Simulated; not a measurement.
Reactions of GeH₆OSi (`[SiH3][O][GeH3]`).

Calculated with an electronic-structure code (gas phase, PBE0-D4/def2-TZVP geometries, no zero-point term in ΔE). CCSD(T)/CBS is the MP2 limit (def2-TZVPP, def2-QZVPP) plus CCSD(T) − MP2 in def2-TZVPP, frozen cores. This one scheme is used for every species. Open shells (•) are unrestricted, without spin–orbit coupling. For Ge outer-core shells are correlated without core-valence functions, which leaves a few kJ/mol of doubt a bond. Scalar relativity is left out up to krypton. One conformer a species, not always the lowest.

Order these by ΔE at CCSD(T)/CBS, lowest first. (Best estimate.)
A. `[SiH3][O][GeH3]` + `BO` → `B[O][GeH3]` + `O[SiH3]`
B. `[SiH3][O][GeH3]` + `C=CNC` → `C=CN(C)[SiH3]` + `[OH][GeH3]`
C. `[SiH3][O][GeH3]` + `F[C](F)F`• → `[SiH2][O][GeH3]`• + `FC(F)F`
D. `[SiH3][O][GeH3]` + `CC#CS` → `CC#C[S][GeH3]` + `O[SiH3]`
E. `[SiH3][O][GeH3]` + `O[SiH](O)F` → `O[SiH](F)[O][GeH3]` + `O[SiH3]`
F. `[SiH3][O][GeH3]` + `BN[SiH2]C` → `BN([SiH3])[SiH2]C` + `[OH][GeH3]`

C (-16.2 kcal/mol), D (-3.5 kcal/mol), E (-0.8 kcal/mol), A (+3.3 kcal/mol), B (+10.9 kcal/mol), F (+14.0 kcal/mol).

Largest T1 diagnostic: 0.014, for `F[C](F)F`•.

Wall times of runs on species here: PBE0-D4/def2-TZVP vibrational analysis (15 runs), 11 s to 3.8 min each. They ran on 2 to 4 threads of various AMD EPYC, Arm Neoverse and Intel Xeon processors (where recorded), plus one NVIDIA H100 GPU for one of the runs. Some shared hosts and GPUs; development build.
